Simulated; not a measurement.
Reaction (hydrogenolysis of a C–S bond): `C[CH](S)[Zn][F]` + H₂ → `C[CH2][Zn][F]` + H₂S

Isolated molecules relaxed with PBE0-D4/def2-TZVP; ΔE leaves out vibrations. CCSD(T)/CBS is the MP2 limit (def2-TZVPP, def2-QZVPP) plus CCSD(T) − MP2 in def2-TZVPP, frozen cores. This one scheme is used for every species. DFT in def2-TZVPP. B3LYP here is the variant with VWN-RPA as its local correlation; programs differ in this. Scalar relativity is left out up to krypton. Each species was taken in one conformer, which may not be the lowest.

| level | ΔE (kJ/mol) | difference from CCSD(T)/CBS |
| --- | --- | --- |
| PBE-D4 | -68.4 | 4.5 |
| B3LYP-D4 | -75.4 | -2.5 |
| ωB97M-V | -76.7 | -3.8 |
| r2SCAN | -73.4 | -0.5 |
| PBE0 | -80.8 | -7.9 |
| HF/def2-TZVPP | -100.1 | -27.2 |
| CCSD/def2-TZVPP | -83.8 | -10.9 |
| MP2/def2-QZVPP | -67.9 | 5.0 |
| MP2/CBS(def2) | -66.1 | 6.8 |
| CCSD/CBS(def2) | -79.4 | -6.5 |
| CCSD(T)/CBS | -72.9 | 0 |

Largest T1 diagnostic among the species: 0.015.

From PBE to PBE0 (25 % exact exchange), in def2-TZVPP and without D4, ΔE moves by −5.1 kJ/mol. The D4 term adds +11.9 kJ/mol with B3LYP and +6.3 kJ/mol with PBE0; it sums over pairs of atoms, weighted by their polarisabilities, and B3LYP, whose exchange is more repulsive, gets the larger term. In def2-TZVPP, CCSD(T) changes the Hartree–Fock value by +22.8 kJ/mol (the triples alone add +6.5 kJ/mol) and MP2 by +29.6 kJ/mol.

Wall-clock times of runs on species here (2 to 10 atoms): CCSD(T)/def2-TZVPP single point (2 runs), 0.1 to 0.3 s each on 2 threads; PBE0-D4/def2-TZVP relaxation (4 runs), 0.15 to 24 s each on 2 to 4 threads, plus one NVIDIA H100 GPU for one of the runs. They ran on AMD EPYC 7R13 or Arm Neoverse V1 (where recorded). Some hosts and some GPUs were shared, and the program was a development build.
